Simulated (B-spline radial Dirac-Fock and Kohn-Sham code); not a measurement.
# The Lr atom: differential elastic cross section for electrons at 123 keV

The computed values come from a radial finite-basis atomic code: relativistic (Dirac) partial waves in the static field of the Dirac-Fock atom with Furness-McCarthy exchange, without polarisation or absorption potentials.

| θ (°) | dσ/dΩ (a₀²/sr) | Sherman function |
| --- | --- | --- |
| 0 | 1610 | 0.000 |
| 10 | 0.297 | 0.000 |
| 20 | 0.0280 | 0.002 |
| 30 | 0.00645 | 0.031 |
| 40 | 0.00233 | 0.079 |
| 50 | 0.00114 | 0.099 |
| 60 | 0.000693 | 0.054 |
| 70 | 0.000485 | -0.053 |
| 80 | 0.000369 | -0.194 |
| 90 | 0.000297 | -0.340 |
| 100 | 0.000247 | -0.470 |
| 110 | 0.000213 | -0.567 |
| 120 | 0.000188 | -0.618 |
| 130 | 0.000169 | -0.619 |
| 140 | 0.000157 | -0.567 |
| 150 | 0.000148 | -0.470 |
| 160 | 0.000142 | -0.335 |
| 170 | 0.000138 | -0.174 |
| 180 | 0.000137 | 0.000 |

The total elastic cross section is 0.995 a₀², the first transport cross section 0.00606 a₀² and the second, weighted with (3/2) sin²θ, 0.0125 a₀². The mean deflection is ⟨1 − cos θ⟩ = 0.00609, and 0.12 % of the collisions scatter beyond 90°.
